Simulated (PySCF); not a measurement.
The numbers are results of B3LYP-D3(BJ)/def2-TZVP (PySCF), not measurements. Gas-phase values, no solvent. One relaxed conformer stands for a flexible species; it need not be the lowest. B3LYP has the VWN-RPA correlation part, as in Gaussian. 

Reference species (SMILES): `CCC(C)C` (C–C–C–C torsion 63°) (neutral, multiplicity 1).

```
Item             Result
-------------  --------
HOMO           -8.61 eV
HOMO–LUMO gap   9.48 eV
```

Changed species: `CC(C)(C)C`.

Task: Predict the effect on the HOMO and HOMO–LUMO gap.

Result: the HOMO falls by 0.18 eV, to -8.79 eV; the HOMO–LUMO gap falls by 0.04 eV, to 9.44 eV.
